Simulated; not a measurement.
The thorium ion Th+, 89 electrons, occupied as [Rn] 6d1 7s2. All-electron calculation, Dirac Kohn-Sham, exchange-only PBE, spin-unpolarised, spherical densities, finite nucleus; open shells fill j = l - 1/2 first; Fermi nuclear charge, rms radius 5.7848 fm. Program: a radial shooting solver on a logarithmic mesh with Libxc functionals.

Normalised radial functions P(r) = r R(r) (large component), r in bohr:

```
   r/bohr * 6s1/2, o 6p3/2, + 6d5/2 (the largest magnitude, 0.96, reaches the edge; | marks zero, & curves that meet)
 0.001701                             & *
 0.002728                             &  *
 0.004373                             &  *
 0.007067                             +o *
  0.01133                             + &
  0.01816                            *+  o
  0.02936                        *    |+  o
  0.04706                         *   | +o
  0.07606                           o |  *+
   0.1219                       o     |  +   *
   0.1955                        *  + | o
   0.3159                      * +    |       o
   0.5065                     o       |  +          *
   0.8185                     o       *       +
    1.312  *                     +    |                 o
    2.104            +*               |                     o
      3.4              +            * |      o
    5.451                       +     *o
    8.738                            +&
```

6s1/2: eigenvalue -51.726 eV, 5 radial nodes at r = 0.0160, 0.0656, 0.169, 0.373, 0.816 bohr, <r> = 1.54 bohr, 90 % of the charge inside 2.18 bohr. 6p3/2: eigenvalue -27.344 eV, 4 radial nodes at r = 0.0640, 0.180, 0.416, 0.953 bohr, <r> = 1.93 bohr, 90 % of the charge inside 2.78 bohr. 6d5/2 (empty): eigenvalue -8.282 eV, 3 radial nodes at r = 0.162, 0.436, 1.14 bohr, <r> = 2.97 bohr, 90 % of the charge inside 4.49 bohr.

Time and hardware: the run behind this needed 0.16 s of wall time on one thread (processor not recorded).
